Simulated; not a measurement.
`O/C(F)=N/[SiH3]` + `OC(O)=[Se]` → `OC(=[Se])O[SiH3]` + `N=C(O)F`  (ligand exchange at the Si–N bond)

Computed with an electronic-structure code on PBE0-D4/def2-TZVP structures; ΔE is electronic, products minus reactants. CCSD(T)/CBS is the MP2 limit (def2-TZVPP, def2-QZVPP) plus CCSD(T) − MP2 in def2-TZVPP, frozen cores. For Se outer-core shells are correlated without core-valence functions, which leaves a few kJ/mol of doubt a bond. Scalar relativity is left out up to krypton. Each species was taken in one conformer, which may not be the lowest.

```csv
species,CCSD(T)/CBS(def2) energy (Eh)
`O/C(F)=N/[SiH3]`,-559.20990
`OC(O)=[Se]`,-2590.30105
`OC(=[Se])O[SiH3]`,-2880.61344
`N=C(O)F`,-268.91127
```

(1) Work out ΔE.

Largest T1 diagnostic among the species: 0.016.

Results:

(1) ΔE = (-2880.61344) + (-268.91127) − (-559.20990) − (-2590.30105) = -0.01376 Eh = -36.1 kJ/mol.

In def2-TZVPP, CCSD(T) changes the Hartree–Fock value by −5.8 kJ/mol (the triples alone add −0.5 kJ/mol) and MP2 changes it by −4.9 kJ/mol. The D4 term adds −4.2 kJ/mol with B3LYP and −2.2 kJ/mol with PBE0; it sums over pairs of atoms, weighted by their polarisabilities, and B3LYP, whose exchange is more repulsive, gets the larger term.

B3LYP here is the variant with VWN-RPA as its local correlation; programs differ in this.

Wall-clock times of runs on species here (6 to 9 atoms): PBE0-D4/def2-TZVPP single point (4 runs), 1.2 to 3.1 s each; CCSD(T)/def2-TZVPP single point (4 runs), 21 s to 3 min each. They ran on 2 to 4 threads of various AMD EPYC and Arm Neoverse processors. The hosts were shared, so the times are rough. The program was a development build.
